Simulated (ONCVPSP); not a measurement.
# argon: ONCV pseudisation with PBE, scalar-relativistic reference atom.

The input file (ONCVPSP 4.0.1):

```
# ATOM AND REFERENCE CONFIGURATION
# atsym  z   nc   nv     iexc    psfile
  Ar 18.00    3    2        4      upf
#
#   n    l    f
    1    0    2.00
    2    0    2.00
    2    1    6.00
    3    0    2.00
    3    1    6.00
#
# PSEUDOPOTENTIAL AND OPTIMIZATION
# lmax
    2
#
#   l,   rc,      ep,       ncon, nbas, qcut
    0    0.85    0.00    5   10    8.90
    1    1.05    0.00    5    8    7.90
    2    1.10    0.09    4    9    9.20
#
# LOCAL POTENTIAL
# lloc, lpopt,  rc(5),   dvloc0
    4    3    0.60    1.00
#
# VANDERBILT-KLEINMAN-BYLANDER PROJECTORs
# l, nproj, debl
    0    2    2.20
    1    2    2.10
    2    1    1.70
#
# MODEL CORE CHARGE
# icmod, fcfact, rcfact
    3    3.75    1.55
#
# LOG DERIVATIVE ANALYSIS
# epsh1, epsh2, depsh
   -2.00    5.00    0.02
#
# OUTPUT GRID
# rlmax, drl
    6.00    0.01
#
# TEST CONFIGURATIONS
# ncnf
    4
# nvcnf
#   n    l    f
    2
    3    0    2.00
    3    1    5.00
#
    2
    3    0    2.00
    3    1    4.00
#
    2
    3    0    2.00
    3    1    3.00
#
    2
    3    0    2.00
    3    1    5.50
#
```

Command:

```bash
oncvpsp.x < Ar.dat > Ar.out
```

The program printed (shortened: citation, most of the input echo, consistency checks and plot data are left out):

```
ONCVPSP  (Optimized Norm-Conservinng Vanderbilt PSeudopotential)
scalar-relativistic version 4.0.1

#   n    l    f        energy (Ha)
    1    0    2.00    -1.1467100E+02
    2    0    2.00    -1.0914200E+01
    2    1    6.00    -8.4481529E+00
    3    0    2.00    -8.9252841E-01
    3    1    6.00    -3.7741368E-01

Reference configufation results
  iterations    21
  all-electron total energy (Ha)   -5.29229852D+02

Begin loop to  construct optimized pseudo wave functions
and semi-local pseudopoentials for all angular momenta

   Wellstate for l =  0  n =  4
     eigenvalue =   1.3075
     asymptotic potential =   1.8075
     half-point radius =  2.3745

Calculating optimized projector #   1

 for l=   0

    Fraction of norm inside rc  0.119985
    Optimizing pswf for qcut=   8.90 a_B^-1,  ecut=  39.60 Ha

optimize: ERROR ps0norm > uunorm, code will stop
```

The run stopped because the continuity conditions at rc already need more norm inside rc than the all-electron wave has, so norm conservation cannot be met.

The run took about 0.37 s on one core of a shared server CPU.
